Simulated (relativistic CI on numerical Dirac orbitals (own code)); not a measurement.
# Sensitivity of the levels of Og⁴¹⁺ to α and to the nuclear radius

These numbers are calculated, not measured: Dirac-Coulomb-Breit CI, orbitals from a KLI potential per configuration, derivatives by finite differences, unscaled Slater integrals, QED left out (own radial code, finite nucleus).

Configuration list (outside the closed core [Kr] 4d10 4f14): 5s2 5p6 5d9, 5s2 5p6 5d8 5f, 5s2 5p5 5d10, 5s2 5p6 5d8 6s, 5s2 5p5 5d9 5f, 5s 5p6 5d10, 5s2 5p6 5d7 5f 6s, 5s2 5p6 5d7 6s2. Levels of other configurations are missing.

With x = (α/α₀)² − 1 an excitation energy changes as ω = ω₀ + qx; K = 2q/ω₀ is the relative enhancement. Terms are leading LS components, so labels can repeat. The field-shift factor is F = δν/δ⟨r²⟩ for the transition from the lowest level.

Lowest level 5s2 5p6 5d9 2D_5/2.

| Level | ω₀ (cm⁻¹) | q (cm⁻¹) | K | F (GHz/fm²) |
| --- | --- | --- | --- | --- |
| 5s2 5p6 5d9 2D_3/2 | 420198 | 426800 | 2.03 | 263 |
| 5s2 5p6 5d8 5f 2F°_5/2 | 1821652 | -11000 | -0.0121 | 519 |
| 5s2 5p6 5d8 5f 4P°_3/2 | 1829084 | 13680 | 0.015 | 534 |
| 5s2 5p6 5d8 5f 4F°_7/2 | 1837806 | -5861 | -0.00638 | 527 |
| 5s2 5p6 5d8 5f 2I°_13/2 | 1855562 | -12880 | -0.0139 | 521 |
| 5s2 5p6 5d8 5f 4G°_9/2 | 1861134 | -9968 | -0.0107 | 532 |
| 5s2 5p6 5d8 5f 2F°_5/2 | 1862870 | -6082 | -0.00653 | 533 |
| 5s2 5p6 5d8 5f 4H°_11/2 | 1871756 | -10060 | -0.0108 | 529 |
| 5s2 5p6 5d8 5f 2G°_7/2 | 1887329 | -9012 | -0.00955 | 535 |
| 5s2 5p6 5d8 5f 2D°_3/2 | 1889058 | -9818 | -0.0104 | 549 |
| 5s2 5p6 5d8 5f 2H°_9/2 | 1904498 | -12030 | -0.0126 | 544 |
| 5s2 5p6 5d8 5f 2P°_1/2 | 1908816 | -13990 | -0.0147 | 550 |
| 5s2 5p5 5d10 2P°_3/2 | 1934398 | 322100 | 0.333 | 718 |

At this charge energies of transitions that change n are usually good to better than 1 %, and those within a shell (Δn = 0) to a few per cent.
